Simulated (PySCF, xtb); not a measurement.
ammonium with 1 NH3 (H7N2), SMILES N.[NH4+] (of its parts, which are bonded in the computed structure), charge +1, multiplicity 1.

GFN2-xTB (xtb) at its own geometry gives an orbital gap of 10.71 eV.

Geometry optimised at PBE0-D3(BJ)/def2-TZVP. The geometry has at least one imaginary mode, so it is a saddle point at that level.

What does ωB97X/def2-TZVPD (PySCF) give? (Estimate from the structure and the level; the computed values follow.)

gap 14.17 eV (levels -16.90 and -2.72 eV).
